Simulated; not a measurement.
Results of a calculation; reference values are marked as such.
Th XXXV, configuration [Kr] 4d10 4f10. Level of theory: Dirac Kohn-Sham, LB94 model potential, spin-unpolarised, spherical densities, finite nucleus; open shells fill j = l - 1/2 first; Fermi nuclear charge, rms radius 5.7848 fm (a radial shooting solver on a logarithmic mesh with Libxc functionals). Some entries of the table are withheld. Estimate them.

orbital,occ.,eigenvalue (eV),r(max) (bohr)
1s1/2,2,-111180.4,(1)
2s1/2,2,-21563.25,0.05014
2p1/2,2,-20857.11,0.03592
2p3/2,4,-17396.56,0.04463
3s1/2,2,-6260.931,0.1413
3p1/2,2,(2),0.1308
3p3/2,4,(3),0.1480
3d3/2,4,-4604.240,0.1140
3d5/2,6,-4440.228,0.1186
4s1/2,2,-2363.422,0.3118
4p1/2,2,(4),0.3072
4p3/2,4,(5),0.3395
4d3/2,4,(6),(7)
4d5/2,6,(8),(9)
4f5/2,6,(10),0.2794
4f7/2,4,(11),0.2832

Answer. 
(1) 1s1/2 r(max) (bohr): 0.008446
(2) 3p1/2 eigenvalue (eV): -5933.310
(3) 3p3/2 eigenvalue (eV): -5137.188
(4) 4p1/2 eigenvalue (eV): -2215.663
(5) 4p3/2 eigenvalue (eV): -1998.671
(6) 4d3/2 eigenvalue (eV): -1758.951
(7) 4d3/2 r(max) (bohr): 0.3258
(8) 4d5/2 eigenvalue (eV): -1717.118
(9) 4d5/2 r(max) (bohr): 0.3350
(10) 4f5/2 eigenvalue (eV): -1408.260
(11) 4f7/2 eigenvalue (eV): -1396.626

The run behind this needed 0.13 s of wall time on one thread (processor not recorded).
